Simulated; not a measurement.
Reactions of `C=N[CH](F)[GeH3]`.

Program: an electronic-structure code. Geometries: PBE0-D4/def2-TZVP. ΔE: electronic, gas phase. CBS: MP2 limit from def2 TZ/QZ plus the TZ coupled-cluster correction, frozen cores. This one scheme is used for every species, atoms too. DFT in def2-TZVPP. B3LYP here is the variant with VWN-RPA as its local correlation; programs differ in this. Open shells (•) are unrestricted, without spin–orbit coupling. Spin–orbit coupling would lower the free atoms: a little for C, F; clearly for Ge. For As, Ge outer-core shells are correlated without core-valence functions, so the limit isn't a true one: a few kJ/mol of doubt a bond, and 10 to 20 or more in all where bonds break to atoms. Scalar relativity is left out up to krypton. One conformer a species, not always the lowest.

```
                                                                      reaction  CCSD(T)/CBS(def2) (kJ/mol)
                                       `C=N[CH](F)[GeH3]` → `C=NCF` + `[GeH2]`                         128
                                  `C=N[CH](F)[GeH3]` → `C=[N][GeH3]` + `[CH]F`                         337
`C=N[CH](F)[GeH3]` + `C[SiH](F)[SiH2]N` → `C[SiH](F)[GeH3]` + `C=NC(F)[SiH2]N`                         -58
                                         `C=N[CH](F)[GeH3]` → `C[N](C)[Ge][F]`                           ?
                              `C=N[CH](F)[GeH3]` → 2 C• + F• + Ge• + 6 H• + N•                        3832
      `C=N[CH](F)[GeH3]` + `C=CN[SiH2]Cl` → `C=C[N]([GeH3])[SiH2]Cl` + `C=NCF`                           ?
                     `C=N[CH](F)[GeH3]` + `O[AsH2]` → `O[AsH][GeH3]` + `C=NCF`                         -74
                           `C=N[CH](F)[GeH3]` + NH₃ → `N[CH](F)[GeH3]` + `C=N`                           0
              `C=N[CH](F)[GeH3]` + `COB(F)Cl` → `F[B](Cl)[GeH3]` + `C=NC(F)OC`                         140
                        `C=N[CH](F)[GeH3]` + silanol → `C=NC(F)O[SiH3]` + GeH₄                           ?
```

Question: Fill in the missing values. (Best estimate.)

Answer: the program gave: `C=N[CH](F)[GeH3]` → `C[N](C)[Ge][F]`: -272.9 kJ/mol; `C=N[CH](F)[GeH3]` + `C=CN[SiH2]Cl` → `C=C[N]([GeH3])[SiH2]Cl` + `C=NCF`: -55.1 kJ/mol; `C=N[CH](F)[GeH3]` + silanol → `C=NC(F)O[SiH3]` + GeH₄: -0.6 kJ/mol.

Largest T1 diagnostic: 0.018, for `[CH]F`.

Wall times of runs on species here (3 to 14 atoms): PBE0-D4/def2-TZVPP single point (22 runs), 0.46 to 9 s each on 2 to 4 threads, plus one NVIDIA H100 GPU for 2 of the runs; PBE0-D4/def2-TZVP relaxation (22 runs), 2.4 to 67 s each on 2 to 4 threads, plus one NVIDIA H100 GPU for 2 of the runs; CCSD(T)/def2-TZVPP single point (22 runs), 1.2 s to 6.1 min each on 2 to 4 threads, plus one NVIDIA H100 GPU for 2 of the runs; PBE0-D4/def2-TZVP vibrational analysis (16 runs), 3 s to 3.1 min each on 2 to 4 threads. They ran on various AMD EPYC, Arm Neoverse and Intel Xeon processors (where recorded). Some hosts and some GPUs were shared, so the times are rough. The program was a development build.
